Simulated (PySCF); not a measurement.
selenium hexafluoride (F6Se), SMILES F[Se](F)(F)(F)(F)F. Heavy atoms are numbered as in [F:1][Se:2]([F:3])([F:4])([F:5])([F:6])[F:7].

Coordinates come from a ωB97X-D3(BJ)/def2-SVP optimisation.

Level of theory: B3LYP/def2-TZVP (PySCF).

Atomic charges (e), one atom of each kind:

```csv
atom,Löwdin,IAO,Mulliken,meta-Löwdin
F1,___,-0.45,-0.24,-0.43
Se2,___,2.73,1.44,2.60
```

### Question
Some entries are withheld; supply them. (Estimate from the structure and the level; the computed values follow.)

### Answer

- F1, Löwdin: -0.09
- Se2, Löwdin: 0.56

### Question
Give the Mayer and Wiberg (Löwdin basis) orders of the bonds. (An estimate is asked for; the answer gives what the named calculation found.)

### Answer

| bond | Mayer | Wiberg |
|---|---|---|
| F1–Se2 | 0.98 | 1.38 |
| Se2–F3 | 0.98 | 1.38 |
| Se2–F4 | 0.98 | 1.38 |
| Se2–F5 | 0.98 | 1.38 |
| Se2–F6 | 0.98 | 1.38 |
| Se2–F7 | 0.98 | 1.38 |
